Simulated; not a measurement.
Ideal-gas functions of C2H4BCl, SMILES `C=CBCl` at 600 K and 1 bar, from a frequency run at PBE0-D4/def2-TZVP.

Molar mass 74.32 g/mol, point group Cs (symmetry number 1), electronic degeneracy 1, moments of inertia 12.359, 202.516, 214.875 u Å². Harmonic wavenumbers (cm⁻¹, unscaled): 108, 227, 379, 547, 805, 838, 950, 1033, 1054, 1106, 1132, 1317, 1450, 1668, 2643, 3139, 3160, 3227.

Use S(trans) = R[1.5 ln M + 2.5 ln T − 1.1517]; rotational temperatures θ = 24.2544 K / I; S(rot) = R[ln(√π/σ · √(T³/θAθBθC)) + 1.5]; for each mode x = 1.438777 ν̃/T, S = R[x/(eˣ − 1) − ln(1 − e⁻ˣ)] and H = RT x/(eˣ − 1); 1 cm⁻¹ = 0.0119627 kJ/mol; R = 8.31446 J/(mol·K).

Problem. By hand: the entropy, in J/(mol·K).

Solution. Translation 177.1. Rotation: θ = 1.9625, 0.1198, 0.1129 K, giving 112.1. Vibration, mode by mode: 19.57, 13.47, 9.39, 6.63, 4.03, 3.78, 3.06, 2.62, 2.52, 2.28, 2.17, 1.53, 1.18, 0.77, 0.11, 0.04, 0.04, 0.03, in all 73.2. Electronic 0.0. Sum 362.4 J/(mol·K).

Problem. By hand: H − E and G − E in kJ/mol, counted from the electronic energy.

Solution. Zero-point energy ½ × 24783 × 0.0119627 = 148.2; thermal vibration 24.0; translation, rotation and pV give 4 RT = 20.0. H − E = 192.2 kJ/mol, and G − E = 192.2 − 600 × 362.4/1000 = -25.2 kJ/mol.

Vibration gives 20 % of the entropy, 19.6 J/(mol·K) of it from the mode under 150 cm⁻¹: soft modes count most, and the harmonic formula is weakest for them. The sum counts one conformer and one mirror image; others add a mixing term.

Wall times of runs on this molecule (8 atoms): PBE0-D4/def2-TZVP relaxation, 14 s; PBE0-D4/def2-TZVP vibrational analysis, 76 s. They ran on 2 threads (processor not recorded). The program was a development build.
